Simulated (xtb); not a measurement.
C₂H₃O₂, doublet, from a rough starting geometry.

The xtb input:
```
$ xtb mol.xyz --gfn 2 --uhf 1 --opt vtight --json

# file mol.xyz
7

C     -1.08707459    -0.08773112     0.05653608
O     -0.80520966    -1.26533110     0.03258641
O     -0.12117778     0.91130169     0.04417046
H     -2.04213121     0.38235316     0.00286134
C      1.23052470     0.36671505     0.00220026
H      1.38327907    -0.19484527     0.87673878
H      1.40941629    -0.16577954    -0.86028414
```

Problem. Give the dipole moment at the level GFN2-xTB in xtb 6.7.1.

Solution. 2.45 D

Problem. Predict the total energy at the end of the optimisation from GFN2-xTB.

Solution. -13.8553 Eh
